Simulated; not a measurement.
Harmonic frequencies (cm⁻¹) at PBE0-D4/def2-TZVP from the program: 67, 250, 296, 326, 343, 463, 539, 562, 701, 713, 744, 803, 1336, 1904, 1915, 1916, 3080, 3151.

Which molecule is it?
A. `CNC=O`
B. `O=[CH][SnH2][OH]`
C. `NB(F)[SeH]`
D. `[CH2]1[AlH][SnH2]1`

D.

Wall-clock times of runs on species here: PBE0-D4/def2-TZVP vibrational analysis (4 runs), 94 s to 3.5 min each. They ran on 2 threads of various AMD EPYC, Arm Neoverse and Intel Xeon processors. Shared hosts; development build.
